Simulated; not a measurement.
Species: Ra. Configuration: [Rn] 5f1 7s1 (not the ground configuration). Method: scalar-relativistic Kohn-Sham, r2SCAN, spin-unpolarised, spherical densities, finite nucleus; meta-GGA in the generalised Kohn-Sham scheme; Fermi nuclear charge, rms radius 5.7211 fm; computed with a radial shooting solver on a logarithmic mesh with Libxc functionals.

X-ray form factor f0, the Fourier transform of the density (f0(0) = 88):

sin(theta)/lambda (1/angstrom)  f0 (electrons)
0.05                                    85.609
0.1                                     82.238
0.15                                    78.072
0.2                                     73.746
0.25                                    69.556
0.3                                     65.667
0.4                                     58.860
0.5                                     53.030
0.6                                     47.917
0.8                                     39.607
1                                       33.347
1.25                                    27.256
1.5                                     22.495
2                                       16.523

The calculation behind this took 0.25 s of wall time on one thread (processor not recorded).
